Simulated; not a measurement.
`CS[Si]O[SiH3]` + `[SiH3]OBO[SiH3]` → `[SiH3]O[Si]O[SiH3]` + `CSBO[SiH3]`  (redistribution)

Program: an electronic-structure code. Geometries: PBE0-D4/def2-TZVP. ΔE: electronic, gas phase. CCSD(T)/CBS is the MP2 limit (def2-TZVPP, def2-QZVPP) plus CCSD(T) − MP2 in def2-TZVPP, frozen cores. DFT in def2-TZVPP. Each species was taken in one conformer, which may not be the lowest.

`CS[Si]O[SiH3]`:

Z-matrix (Å, degrees):
```
C
S 1 1.812
H 1 1.089 2 108.7
H 1 1.088 2 110.3 3 -120.5
H 1 1.089 2 108.6 3 119.0
Si 2 2.139 1 108.5 3 119.6
O 6 1.654 2 101.9 1 -0.0
Si 7 1.647 6 140.1 2 -179.8
H 8 1.483 7 108.6 6 119.5
H 8 1.483 7 108.6 6 -121.2
H 8 1.486 7 110.4 6 -0.9
```

`[SiH3]OBO[SiH3]`:

Z-matrix (Å, degrees):
```
Si
O 1 1.652
H 1 1.482 2 108.2
H 1 1.485 2 110.3 3 120.5
H 1 1.482 2 108.3 3 -119.0
B 2 1.361 1 133.2 3 -121.6
O 6 1.353 2 119.6 1 -179.8
H 6 1.199 2 121.1 1 0.2
Si 7 1.659 6 129.3 2 0.0
H 9 1.481 7 106.4 6 179.4
H 9 1.484 7 110.5 6 -61.4
H 9 1.484 7 110.5 6 60.2
```

`[SiH3]O[Si]O[SiH3]`:

Cartesian coordinates in Å:
```
Si 0.385 2.321 1.689
O 0.174 0.935 0.831
Si 0.045 -0.699 0.876
O -0.166 -1.026 -0.717
Si -0.394 -2.181 -1.863
H 0.522 2.021 3.138
H -0.792 3.199 1.477
H 1.612 3.000 1.207
H -1.679 -1.922 -2.557
H -0.431 -3.532 -1.243
H 0.724 -2.117 -2.837
```

`CSBO[SiH3]`:

```xyz
12

C    -0.010   -1.499    2.120
S     0.663   -0.616    0.693
B    -0.796    0.164   -0.016
O    -0.706    0.930   -1.126
Si    0.523    1.404   -2.126
H    -1.081   -1.316    2.195
H     0.172   -2.566    2.002
H     0.485   -1.147    3.024
H    -1.862    0.000    0.506
H     1.195    0.213   -2.705
H    -0.091    2.217   -3.201
H     1.507    2.216   -1.367
```

Is it downhill or uphill in electronic energy at CCSD(T)/CBS, and by how much? (An estimate is asked.)

Computed: Uphill: ΔE = +1.2 kcal/mol.

What do these levels give: PBE0-D4, r2SCAN0-D4, CAM-B3LYP-D4, CAM-B3LYP, CCSD(T)/def2-TZVPP, MP2/def2-QZVPP? (Estimate.)

The program gave: PBE0-D4 2.5, r2SCAN0-D4 1.9, CAM-B3LYP-D4 1.3, CAM-B3LYP 0.9, CCSD(T)/def2-TZVPP 1.1, MP2/def2-QZVPP 0.6 kcal/mol.

Largest T1 diagnostic among the species: 0.014.

At CCSD(T), def2-SVP lies +3.8 kcal/mol from the extrapolated value and def2-TZVPP −0.1 kcal/mol. Leaving LDA and LC-ωPBE aside and taking each functional with its dispersion term where it has one, the values, not all of them listed here, spread over 2.0 kcal/mol, from ωB97X-V to revPBE-D4.

Wall times of runs on species here (11 to 12 atoms): revPBE-D4/def2-TZVPP single point (4 runs), 1.6 to 2.3 s each; LC-wPBE/def2-TZVPP single point (2 runs), 2.7 to 2.9 s each; CCSD(T)/def2-SVP single point (4 runs), 3.7 to 5.5 s each; B3LYP-D4/def2-TZVPP single point (4 runs), 3.9 to 5.5 s each; PBE0-D4/def2-TZVP relaxation (4 runs), 27 to 46 s each; PBE0-D4/def2-TZVP vibrational analysis (4 runs), 2.1 to 2.8 min each. They ran on 4 threads of various Arm Neoverse and Intel Xeon processors. The hosts were shared with other jobs. The program was a development build.
